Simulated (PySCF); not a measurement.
```xyz
4
charge -1 multiplicity 1, angstrom
Ra    0.0000    0.0000    0.0000
H     2.5413    0.0000    0.0000
H    -1.2707    2.2008    0.0000
H    -1.2707   -2.2008    0.0000
```

Level of theory: PBE0/[Ra cc-pVTZ-X2C, H x2c-TZVPall], spin-free X2C, density fitting, no spin–orbit coupling, PySCF.

This geometry of [RaH3]- is a stationary point at this level.

(1) What is the point group?

(2) Is it a minimum?

(3) List the harmonic modes with their infrared intensities.

(4) What are the dipole moment and the gap between the highest occupied and lowest empty levels?

(5) Give the atomic charges and bond orders.

Answers

(1) D3h.

(2) Yes: all harmonic wavenumbers are real.

(3) 
| symmetry | ω (cm⁻¹) | IR (km/mol, summed over degenerate members) |
| --- | --- | --- |
| a2'' | 115 | 1373 |
| e' | 348 | 500 |
| e' | 849 | 3205 |
| a1' | 945 | 0.0 |

(4) 0.00 D about the centre of mass and 3.65 eV.

(5) 
```json
{"atom": "Ra1", "Mulliken": "0.10", "Löwdin": "-0.47", "polar tensor": "1.21", "Mayer order to Ra1": "–"}
{"atom": "H2,3,4", "Mulliken": "-0.37", "Löwdin": "-0.18", "polar tensor": "-0.74", "Mayer order to Ra1": "0.84"}
```

This need not be the most stable arrangement of these atoms. The lowest empty level of this anion is unbound, so it and the gap depend on the basis. The basis has no diffuse functions, which an anion would want. No spin–orbit coupling is included, which matters more the heavier the element.
